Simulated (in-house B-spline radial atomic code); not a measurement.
How numerical settings move a run on Rf+, [Rn] 5f14 6d1 7s2. Computed with a B-spline radial code for spherical atoms: Dirac-Hartree-Fock, average of configuration, Fermi nucleus of rms radius 5.95324 fm.

Command:
```bash
python run_scf.py task.json out
```
Settings of the sound reference run:
```
Z                104
electrons        103
configuration    [Rn] 5f14 6d1 7s2
hamiltonian      dirac
method           hf
spin_polarised   False
nucleus          fermi
rms_radius       5.953235
mass_number      267
atomic_mass      267.1218
speed_of_light   137.036
knot_spacing     0.22
spline_order     8
gauss_points     12
box_radius       35.29
max_iterations   70
damping          0.5
damped_steps     3
diis_vectors     10
tolerance        1e-08
start            Thomas-Fermi
```

Time taken, with all properties: 3.2 s on 1 thread of Arm Neoverse N1, on a shared host.

It converges in 11 iterations to -38692.520290 hartree, with 6d5/2 at -13.1144 eV. The other runs change the listed settings, some to values that make no sense; their results aren't properties of the atom or ion. Radii are in bohr (the nuclear one in fm), a minus after a letter asks for a j subshell, and «unchanged» means within 1e-8 hartree. The run stops when the residual is below 10 × tolerance × max(1, Z/10), or a noise floor if that is larger, and the energy moves by less than 1e-8 × √|E| hartree; so very loose and very tight tolerances often act alike.

```tsv
changed settings	outcome
diis_vectors = 0	converged in 22 iterations, energy unchanged, 6d5/2 level -3.0e-05 eV
max_iterations = 12, diis_vectors = 2, tolerance = 1e-13, start = bare nucleus	not converged after 12 iterations, last residual 2.7e-03, last energy +3.78e-04 hartree from the reference
spline_order = 6	converged in 11 iterations, energy +6.00e-05 hartree from the reference, 6d5/2 level -2.9e-06 eV
spline_order = 10	converged in 11 iterations, energy +5.81e-06 hartree from the reference, 6d5/2 level +3.0e-07 eV
gauss_points = 3, box_radius = 70.58, max_iterations = 60	converged in 11 iterations, energy +8.40e-02 hartree from the reference, 6d5/2 level +1.9e-05 eV
spline_order = 4, first_knot = 0.00288, max_iterations = 75, damped_steps = 8, tolerance = 1e-05	converged in 11 iterations, energy +8.63e+01 hartree from the reference, 6d5/2 level -4.6e-02 eV
electrons = 104, configuration = [Rn] 5f14 6d1 7s2 2f1, max_iterations = 75	stopped with error: there is no 2f shell
tolerance = 1e-06	converged in 9 iterations, energy unchanged, 6d5/2 level -3.1e-04 eV
spline_order = 5	converged in 11 iterations, energy +1.53e-03 hartree from the reference, 6d5/2 level -4.3e-05 eV
diis_vectors = 2	converged in 13 iterations, energy unchanged, 6d5/2 level -1.2e-05 eV
electrons = 104, configuration = [Rn] 5f14 6d1 7s3, max_iterations = 60	stopped with error: shell 7s holds at most 2 electrons
tolerance = 1e-13	converged in 12 iterations, energy unchanged, 6d5/2 level +3.4e-06 eV
diis_vectors = 1	not converged after 70 iterations, last residual 1.8e+00, last energy +1.85e+02 hartree from the reference
diis_vectors = 4	converged in 11 iterations, energy unchanged, 6d5/2 level -1.6e-05 eV
```

(1) What happens with speed_of_light = 52.01887?

(2) What happens with spline_order = 3?

(3) What happens with diis_vectors = 20?

(4) What happens with knot_spacing = 0.4, max_iterations = 12, tolerance = 0.0001?

## Answers

(1) Stopped with error: Z/c is past the critical charge.

(2) Converged in 11 iterations, energy +1.75e+00 hartree from the reference, 6d5/2 level -2.2e-02 eV.

(3) Converged in 11 iterations, energy unchanged.

(4) Converged in 9 iterations, energy +6.26e-02 hartree from the reference, 6d5/2 level -2.0e-03 eV.
